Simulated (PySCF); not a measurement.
One formula, C7H14GeO, several structures.

PySCF, B3LYP/def2-SVPD, density fitting, gas phase; each molecule at its own PBE0-D3(BJ)/def2-SVP geometry, one conformer. Singlet excitations by full TDDFT with frozen cores and triplets by Tamm–Dancoff TDDFT. 

Torsions of the conformers computed, which needn't be the lowest (atom-mapped SMILES):
- `[CH2:1]=[CH:2][CH2:3]/[C:4]([CH3:5])=[C:6](/[CH3:7])[O:8][GeH3:9]`: C1–C2–C3–C4 -116°, C2–C3–C4–C5 76°, C4–C6–O8–Ge9 -136°
- `[CH3:1][C@@H:2]1[CH2:3][C@@H:4]([O:5][GeH3:6])[C:7]12[CH2:8][CH2:9]2`: C3–C4–O5–Ge6 -159°
- `[CH2:1]=[CH:2][CH2:3]/[C:4]([CH3:5])=[C:6](\[CH3:7])[O:8][GeH3:9]`: C1–C2–C3–C4 125°, C2–C3–C4–C5 95°, C4–C6–O8–Ge9 -132°
- `[CH3:1][C@H:2]1[CH2:3][C@@:4]2([CH2:5][C@@H:6]2[O:7][GeH3:8])[CH2:9]1`: C5–C6–O7–Ge8 -163°
- `[CH3:1][C@@H:2]1[CH2:3][C@H:4]([O:5][GeH3:6])[C:7]12[CH2:8][CH2:9]2`: C3–C4–O5–Ge6 80°
- `[CH2:1]=[C:2]([CH2:3]/[CH:4]=[CH:5]\[CH2:6][CH3:7])[O:8][GeH3:9]`: C1–C2–C3–C4 -113°, C2–C3–C4–C5 -93°, C4–C5–C6–C7 -118°, C1–C2–O8–Ge9 8°
- `[CH:1]#[C:2][CH2:3][C:4]([CH3:5])([CH3:6])[CH2:7][O:8][GeH3:9]`: C2–C3–C4–C5 64°, C3–C4–C7–O8 -58°, C4–C7–O8–Ge9 113°
- `[CH:1]#[C:2][GeH2:3][O:4][CH2:5][C@@H:6]([CH3:7])[CH2:8][CH3:9]`: C2–Ge3–O4–C5 54°, Ge3–O4–C5–C6 -164°, O4–C5–C6–C7 -65°, C5–C6–C8–C9 57°
- `[CH2:1]=[C:2]([CH2:3]/[CH:4]=[CH:5]/[CH2:6][CH3:7])[O:8][GeH3:9]`: C1–C2–C3–C4 113°, C2–C3–C4–C5 129°, C4–C5–C6–C7 -121°, C1–C2–O8–Ge9 -164°

The conformers of `CC[C@@H]1C=C[C@H](OC)[GeH2]1`, `CC(C)[O][GeH]1[CH2]C=C[CH2]1`, `CC[C@@H]1C=C[C@@H](OC)[GeH2]1`, `[GeH3][O][C@H]1CCCC12CC2`, `[GeH3][O]C1CCC=CCC1` and `C[C@@]1([O][GeH3])C[C@H]2C[C@@H]1C2` aren't listed.

Reference: `C=CC/C(C)=C(/C)[O][GeH3]`, with HOMO energy -5.84 eV, LUMO energy -0.29 eV, lowest singlet excitation 4.74 eV, lowest triplet excitation 3.97 eV and mean polarisability 126.9 au.

Changes against it:

```json
{"molecule": "C[C@H]1C[C@@]2(C[C@@H]2[O][GeH3])C1", "Δ electronic energy (kcal/mol)": "+15.2", "Δ HOMO energy (eV)": "-0.87", "Δ LUMO energy (eV)": "+0.14", "Δ lowest singlet excitation (eV)": "+0.88", "Δ lowest triplet excitation (eV)": "+1.42", "Δ mean polarisability (au)": "-11.8"}
{"molecule": "C[C@@H]1C[C@H]([O][GeH3])C12CC2", "Δ electronic energy (kcal/mol)": "+12.0", "Δ HOMO energy (eV)": "-1.26", "Δ LUMO energy (eV)": "+0.18", "Δ lowest singlet excitation (eV)": "+1.29", "Δ lowest triplet excitation (eV)": "+1.81", "Δ mean polarisability (au)": "-12.0"}
{"molecule": "CC(C)[O][GeH]1[CH2]C=C[CH2]1", "Δ electronic energy (kcal/mol)": "-22.9", "Δ HOMO energy (eV)": "-1.10", "Δ LUMO energy (eV)": "+0.43", "Δ lowest singlet excitation (eV)": "+1.65", "Δ lowest triplet excitation (eV)": "+0.37", "Δ mean polarisability (au)": "-11.0"}
{"molecule": "CC[C@@H]1C=C[C@@H](OC)[GeH2]1", "Δ electronic energy (kcal/mol)": "+9.1", "Δ HOMO energy (eV)": "-1.06", "Δ LUMO energy (eV)": "-0.01", "Δ lowest singlet excitation (eV)": "+0.88", "Δ lowest triplet excitation (eV)": "+0.30", "Δ mean polarisability (au)": "-7.1"}
{"molecule": "C=C(C/C=C\\CC)[O][GeH3]", "Δ electronic energy (kcal/mol)": "-0.7", "Δ HOMO energy (eV)": "-0.50", "Δ LUMO energy (eV)": "+0.01", "Δ lowest singlet excitation (eV)": "+0.42", "Δ lowest triplet excitation (eV)": "+0.30", "Δ mean polarisability (au)": "-3.9"}
{"molecule": "[GeH3][O][C@H]1CCCC12CC2", "Δ electronic energy (kcal/mol)": "-3.1", "Δ HOMO energy (eV)": "-1.43", "Δ LUMO energy (eV)": "+0.26", "Δ lowest singlet excitation (eV)": "+1.51", "Δ lowest triplet excitation (eV)": "+1.98", "Δ mean polarisability (au)": "-15.0"}
{"molecule": "[GeH3][O]C1CCC=CCC1", "Δ electronic energy (kcal/mol)": "-11.4", "Δ HOMO energy (eV)": "-0.94", "Δ LUMO energy (eV)": "+0.23", "Δ lowest singlet excitation (eV)": "+1.45", "Δ lowest triplet excitation (eV)": "+0.21", "Δ mean polarisability (au)": "-10.5"}
{"molecule": "C#CCC(C)(C)C[O][GeH3]", "Δ electronic energy (kcal/mol)": "+20.5", "Δ HOMO energy (eV)": "-1.45", "Δ LUMO energy (eV)": "+0.18", "Δ lowest singlet excitation (eV)": "+1.41", "Δ lowest triplet excitation (eV)": "+1.37", "Δ mean polarisability (au)": "-10.4"}
{"molecule": "C#[C][GeH2][O]C[C@@H](C)CC", "Δ electronic energy (kcal/mol)": "+14.0", "Δ HOMO energy (eV)": "-1.74", "Δ LUMO energy (eV)": "-0.45", "Δ lowest singlet excitation (eV)": "+1.09", "Δ lowest triplet excitation (eV)": "+0.99", "Δ mean polarisability (au)": "-10.2"}
{"molecule": "C[C@@]1([O][GeH3])C[C@H]2C[C@@H]1C2", "Δ electronic energy (kcal/mol)": "+2.7", "Δ HOMO energy (eV)": "-1.51", "Δ LUMO energy (eV)": "+0.26", "Δ lowest singlet excitation (eV)": "+1.56", "Δ lowest triplet excitation (eV)": "+2.00", "Δ mean polarisability (au)": "-15.7"}
{"molecule": "C=C(C/C=C/CC)[O][GeH3]", "Δ electronic energy (kcal/mol)": "+0.6", "Δ HOMO energy (eV)": "-0.28", "Δ LUMO energy (eV)": "-0.17", "Δ lowest singlet excitation (eV)": "+0.07", "Δ lowest triplet excitation (eV)": "+0.12", "Δ mean polarisability (au)": "-2.1"}
```

Rows whose labels were lost:

```tsv
row	Δ electronic energy (kcal/mol)	Δ HOMO energy (eV)	Δ LUMO energy (eV)	Δ lowest singlet excitation (eV)	Δ lowest triplet excitation (eV)	Δ mean polarisability (au)
P	+7.6	-0.74	+0.22	+0.82	+0.37	-6.7
Q	+0.9	+0.04	-0.01	-0.02	-0.03	-2.3
R	+13.4	-1.31	+0.13	+1.25	+1.77	-13.0
```

Task: Which row belongs to which of `C[C@@H]1C[C@@H]([O][GeH3])C12CC2`, `C=CC/C(C)=C(\C)[O][GeH3]` and `CC[C@@H]1C=C[C@H](OC)[GeH2]1`?

Result: P = `CC[C@@H]1C=C[C@H](OC)[GeH2]1`, Q = `C=CC/C(C)=C(\C)[O][GeH3]` and R = `C[C@@H]1C[C@@H]([O][GeH3])C12CC2`. P and Q are told apart most clearly by the lowest singlet excitation (+0.82 against -0.02 eV); P and R are told apart most clearly by the lowest triplet excitation (+0.37 against +1.77 eV); Q and R are told apart most clearly by the lowest triplet excitation (-0.03 against +1.77 eV); Q comes close to the labelled row of `C=C(C/C=C/CC)[O][GeH3]` in every column; R comes close to the labelled row of `C[C@@H]1C[C@H]([O][GeH3])C12CC2` in every column.

Task: Fit a straight line for the change of the mean polarisability against that of the lowest singlet excitation over the labelled rows, and test it on P, Q and R.

Result: Over the 11 labelled rows the slope is -7.21 au/eV, the intercept -2.0 au, r = -0.87 and the standard error 2.1 au. P: predicted -7.9, computed -6.7 au; Q: predicted -1.8, computed -2.3 au; R: predicted -11.0, computed -13.0 au. The mean miss is 1.2 au, against 4.7 au for guessing the labelled rows' mean: the line carries over to these rows.

Run times: 15 timed runs behind this (TDDFT B3LYP/def2-SVPD; inputs of 23 atoms) needed 3.9 to 19 min of wall time each (median 9.9 min), on one thread of various Arm Neoverse processors. The hosts were shared with other jobs.
